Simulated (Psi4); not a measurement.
Here is a job for Psi4.
```
memory 2 GB

molecule {
0 3
  N    -1.11207951    0.18770142   -0.08796653
  N    -0.06669695   -0.37241031    0.09662560
  O     1.03142941    0.16162027   -0.00757669
}

set basis 6-311g**
set reference uhf
set freeze_core true
set mp2_type conv
set scf_type pk
set puream true
set d_convergence 1e-8

energy('mp2')
print_variables()
```

Task: What does this run give for the MP2 correlation energy, number of basis functions, nuclear repulsion energy, SCF-reference <S^2>?

Result: 
```yaml
MP2 correlation energy: -0.4511 Eh
number_of_basis_functions: 54
nuclear_repulsion_energy: 59.5981 Eh
SCF-reference <S^2>: 2.174
```

These values belong to the state on which the SCF converged, which isn't shown to be the lowest.
